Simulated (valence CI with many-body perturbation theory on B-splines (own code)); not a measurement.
**Run record, Md35+**

Calculated by relativistic CI+MBPT: six valence electrons over a frozen Dirac-Fock core [Kr] 4d10 4f14, radial functions for each j: 9 s, 9 p, 8 d, 6 f, 3 g, 1 h, with the one-electron correlation potential Σ1 (screened to all orders), the two-electron term Σ2, the three-electron term Σ3, Breit, model QED; selected single and double excitations, second order for the rest, scaled by the run's own slope (own B-spline code, finite nucleus).

Command, and the settings that its task file holds:

```sh
python run_cv.py task.json out
```

```
atom Md  Z=101  mass_number=258  rms_radius_fm=5.8921
core [Kr] 4d10 4f14
valence 5s2 5p4
avg = 1
basis = M
breit = 1
cap = 60000
capref = 1200
cscale = 1
de = 0.0
dress = 0
eps = 2e-08
extrap = 1
h = 0.27
hh = 1
l2 = 3
lcore = 6
maxit = 60
n2 = 5
natural = 1
nlev = 35
nno = [5, 5, 5, 4, 2, 1]
nroot = 26
nsp = [4, 4, 3, 2, 1, 0]
pt2 = 1
qed = 1
rpa = 1
s1 = 1
s2 = 1
s3 = 1
screen = 1
tol = 2e-05
whole = 1
```

It took 7.5 min on 1 thread of Intel(R) Xeon(R) Processor @ 2.30GHz, with other jobs on the host.

Log. The first blocks belong to the next ion, which gives the ionisation energy. Fields: 2J, parity (1 odd), roots, reference size, generating configurations, candidates as configurations/state functions, variational space P, stored matrix elements, Davidson steps; e2 is the range of second-order energies in hartree. The first line gives the box (bohr), its intervals, the orbitals and the steps of their self-consistent field. Window is the range of levels sought, series limit the energy at which the first omitted orbital would enter, core excitation an estimate of the first excitation out of the core, left out the lowest levels not solved, and shifts from estimates the range by which levels moved from their first estimate, all in cm⁻¹.

```
rmax 5.2 intervals 58 orbitals 63 references ['5s2 5p4', '5s 5p5', '5s2 5p3 5d', '5p6', '5s 5p4 5d'] scf 5 t 1.0
2J=3 par=1 roots 2 ref 47 generators 4 cand 13400/120104 P 1578/6000 nnz 5.2e+06 it 5
2J=3 par=1 roots 2 ref 47 generators 13 cand 25759/249261 P 3809/16969 nnz 3.3e+07 it 5
   second order: generators 29 cand 45709/509538 e2 -0.00013 -0.00009
reference levels 571, estimated 66, window 2017892 1/cm; series limit 5812221, core excitation 2522365
2J=4 par=0 roots 3 ref 65 generators 8 cand 30077/542751 P 2322/11996 nnz 1.1e+07 it 5
2J=4 par=0 roots 3 ref 65 generators 25 cand 63810/1505281 P 6394/42730 nnz 1.1e+08 it 6
   second order: generators 41 cand 85710/2453398 e2 -0.00040 -0.00018
2J=0 par=0 roots 3 ref 24 generators 11 cand 32070/144325 P 5438/11349 nnz 7e+06 it 5
2J=0 par=0 roots 3 ref 24 generators 21 cand 50217/305550 P 7819/18506 nnz 1.4e+07 it 5
   second order: generators 44 cand 97328/741312 e2 -0.00022 -0.00010
2J=2 par=0 roots 2 ref 46 generators 7 cand 30260/403618 P 2342/11998 nnz 1.1e+07 it 5
2J=2 par=0 roots 2 ref 46 generators 21 cand 66929/1356623 P 6282/42341 nnz 1.3e+08 it 6
   second order: generators 36 cand 92521/1956391 e2 -0.00049 -0.00021
2J=4 par=1 roots 5 ref 66 generators 8 cand 30295/643669 P 1699/12000 nnz 1.3e+07 it 6
2J=4 par=1 roots 5 ref 66 generators 29 cand 69756/1819328 P 5905/54309 nnz 2e+08 it 8
   second order: generators 52 cand 101993/3534795 e2 -0.00151 -0.00093
2J=0 par=1 roots 3 ref 19 generators 9 cand 36779/275153 P 3802/11999 nnz 1e+07 it 5
2J=0 par=1 roots 3 ref 19 generators 23 cand 59476/428320 P 9390/34657 nnz 7e+07 it 6
   second order: generators 41 cand 83785/794504 e2 -0.00022 -0.00011
2J=2 par=1 roots 5 ref 51 generators 9 cand 30767/435781 P 2247/11999 nnz 1.1e+07 it 5
2J=2 par=1 roots 5 ref 51 generators 30 cand 66704/1152356 P 7981/58608 nnz 2.2e+08 it 7
   second order: generators 55 cand 108970/2616020 e2 -0.00065 -0.00037
2J=6 par=1 roots 4 ref 66 generators 5 cand 20536/495792 P 1727/11999 nnz 1.4e+07 it 9
2J=6 par=1 roots 4 ref 66 generators 26 cand 68365/1960596 P 5436/52824 nnz 2.1e+08 it 10
   second order: generators 49 cand 104548/4175165 e2 -0.00149 -0.00084
2J=8 par=1 roots 3 ref 56 generators 4 cand 18303/460681 P 1553/11988 nnz 1.4e+07 it 5
2J=8 par=1 roots 3 ref 56 generators 24 cand 71636/2279691 P 4883/51606 nnz 2.1e+08 it 6
   second order: generators 41 cand 93200/3970168 e2 -0.00166 -0.00090
left out: unestimated 2934760, estimated 2186503, shifts from estimates -78 to 20
operators 8.3
```

The Davidson iterations converged.

No measured spectrum was set against this ion. As an estimate, large intervals hold to a few tenths of a per cent, small ones and those within an open d or f shell to about a per cent. Among the levels kept, up to 330 cm⁻¹ of a level comes from second order outside the variational space, and about a tenth of that is noise between levels of different J, which matters for small intervals. The list stops below the first excitations out of the core.

```
Valence energy                            : -322.2837 hartree
Ionisation energy                         : 1243.2 eV (NIST: 1250 ± 60 eV (theoretical))
Reference configurations for the orbitals : 5s2 5p4, 5s 5p5, 5s2 5p3 5d, 5p6, 5s 5p4 5d
Radial orbitals                           : 63
Box radius                                : 5.235 bohr
Largest variational space                 : 58608
Lowest levels                             : (5s^2 5p1/2^2 5p3/2^2) J=2 0.00, (5s^2 5p1/2^2 5p3/2^2) J=0 6.49, (5s^2 5p1/2 5p3/2^3) J=1 127.94, (5s^2 5p1/2 5p3/2^3) J=2 131.04, (5s^2 5p1/2^2 5p3/2 5d3/2) J=2 131.42, (5s^2 5p1/2^2 5p3/2 5d3/2) J=0 133.36, (5s^2 5p1/2^2 5p3/2 5d3/2) J=1 133.95, (5s^2 5p1/2^2 5p3/2 5d3/2) J=3 134.28, (5s^2 5p1/2^2 5p3/2 5d5/2) J=4 155.25, (5s^2 5p1/2^2 5p3/2 5d5/2) J=2 157.97, (5s^2 5p1/2^2 5p3/2 5d5/2) J=3 165.51, (5s^2 5p1/2^2 5p3/2 5d5/2) J=1 168.12, (5s 5p1/2^2 5p3/2^3) J=2 217.07, (5s 5p1/2^2 5p3/2^3) J=1 225.94 eV
```

Levels are named by their leading jj configuration (3d3/2^4 stands for four electrons in 3d with j = 3/2), which in mixed levels can hold well under half, so a name can repeat and another be missing.
